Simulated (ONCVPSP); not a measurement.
# Debugging a pseudopotential input (F (Z = 9), ONCVPSP 4.0.1)

Command:

```bash
oncvpspnr.x < F.dat > F.out
```

Input:

```
# ATOM AND REFERENCE CONFIGURATION
# atsym  z   nc   nv     iexc    psfile
  F 9.00    1    2        4      upf
#
#   n    l    f
    1    0    2.00
    2    0    2.00
    2    1    6.50
#
# PSEUDOPOTENTIAL AND OPTIMIZATION
# lmax
    2
#
#   l,   rc,      ep,       ncon, nbas, qcut
    0    0.55    0.00    5    8   14.30
    1    1.55    0.00    4    7    7.10
    2    1.35    0.41    5    8    7.60
#
# LOCAL POTENTIAL
# lloc, lpopt,  rc(5),   dvloc0
    4    5    0.40    6.00
#
# VANDERBILT-KLEINMAN-BYLANDER PROJECTORs
# l, nproj, debl
    0    2    1.00
    1    1    2.50
    2    1    3.10
#
# MODEL CORE CHARGE
# icmod, fcfact, rcfact
    1    0.45    0.00
#
# LOG DERIVATIVE ANALYSIS
# epsh1, epsh2, depsh
   -3.00    5.00    0.02
#
# OUTPUT GRID
# rlmax, drl
    6.00    0.01
#
# TEST CONFIGURATIONS
# ncnf
    4
# nvcnf
#   n    l    f
    2
    2    0    2.00
    2    1    4.00
#
    2
    2    0    2.00
    2    1    3.00
#
    2
    2    0    2.00
    2    1    2.00
#
    2
    2    0    1.00
    2    1    5.00
#
```

This is an input that runs to its end, with one change: occupation of the last valence shell set to 6.50. The unchanged file is no sound one. Note: ghosts flagged at negative energy: s at -549.1 eV; GHOST(+) flagged for d at 228.6 eV. A true bound ghost makes a file unfit for plane-wave use.

Problem. How does the run end?

Solution. The program refuses the input: "test_data: reference configuration is negative ion". (oncvpspnr.x prints a scalar-relativistic banner.)

```
ONCVPSP  (Optimized Norm-Conservinng Vanderbilt PSeudopotential)
scalar-relativistic version 4.0.1

test_data: reference configuration is negative ion
ERROR: test_data found   1 ERROR; stopping
```
